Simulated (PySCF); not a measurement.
In(H)2(OH)(OH2) (H5InO2), SMILES O.[OH][InH2] (of its parts, which are bonded in the computed structure), neutral, multiplicity 1. Coordinates come from a B3LYP-D3(BJ)/def2-SVP optimisation. The def2 effective core potentials stand for the cores of In; spin–orbit coupling is left out.

Computed with B3LYP-D3(BJ)/def2-SVP (PySCF).

Harmonic wavenumbers (cm⁻¹): 247, 250, 293, 351, 388, 450, 531, 563, 591, 607, 735, 1061, 1623, 1793, 1804, 3086, 3829, 3838. Rotational constants (GHz): 8.226, 4.782, 3.270; symmetry number 1.

Work out the zero-point energy and the ideal-gas rigid-rotor harmonic-oscillator thermochemistry at 298.15 K and 1 atm.

ZPE = ½ Σ hcν = ½ × 22041 cm⁻¹ = 131.83 kJ/mol. H − E(el) = 150.13 kJ/mol. Entropy in J/(mol K): translation 171.39, rotation 105.97, vibration 42.95, total 320.31. G − E(el) = 54.63 kJ/mol. Cp = 96.80 J/(mol K).
